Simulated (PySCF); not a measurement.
What settings do to a single point of Bi2O2(OH)2

The sound run of Bi2O2(OH)2 (singlet; a saddle point, relaxed within its symmetry) uses PySCF 2.14.0, RKS PBE, Bi def2-SVP with ECP60, O def2-SVP, H def2-SVP; non-relativistic Hamiltonian with scalar-relativistic core potentials where named; density fitting; no spin-orbit coupling, grid (50, 194), threshold 1e-8 Eh and 55 cycles, at the relaxed geometry:

```xyz
8

Bi   -0.0690    0.4296    1.6232
Bi   -0.0690    0.4296   -1.6232
O     0.6218    1.6430    0.0000
O    -0.6104   -0.8581    0.0000
O     1.7559   -0.4567    2.2237
H     2.2753   -0.7033    1.4311
O     1.7559   -0.4567   -2.2237
H     2.2753   -0.7033   -1.4311
```

There Bi1 has a Mulliken charge of 0.94 e and the dipole about the centre of mass is 2.87 D. Each run below changes one thing and starts from free metal ions and neutral atoms unless it says otherwise; with 55 cycles, smearing, a level shift and second-order steps follow where DIIS fails, and their cycles count. Energy shifts count from the sound run.

| change | outcome | cycles | energy shift (eV) | largest force component (eV/Å) | charge on Bi1 (e) | dipole about the centre of mass (D) |
| --- | --- | --- | --- | --- | --- | --- |
| spin (2S) set to 8, limit 59 cycles | not converged | 59 | – | – | – | – |
| charge changed by +4, spin kept, limit 73 cycles | not converged | 73 | – | – | – | – |
| start from a density of up to 30 smeared cycles (not counted) | converged | 8 | 0.0000 | 0.01 | 0.94 | 2.87 |
| grid (40, 110) | converged | 12 | 0.0233 | 0.04 | 0.94 | 2.88 |

**Question.** How does the run with this change end: threshold 1e-05?

**Answer.** outcome converged, cycles 9, energy shift (eV) 0.0000, largest force component (eV/Å) 0.02, charge on Bi1 (e) 0.94, dipole about the centre of mass (D) 2.89.

Forces carry noise of the integration grid, about 0.01 to 0.03 eV/Å.

Timing: 7 timed runs behind this (inputs of 8 atoms; 2 unconverged or failed) lasted 6.8 s to 2.4 min of wall time each (median 18 s), on 2 threads of Arm Neoverse V1. The hosts were shared with other jobs, which can slow a run.
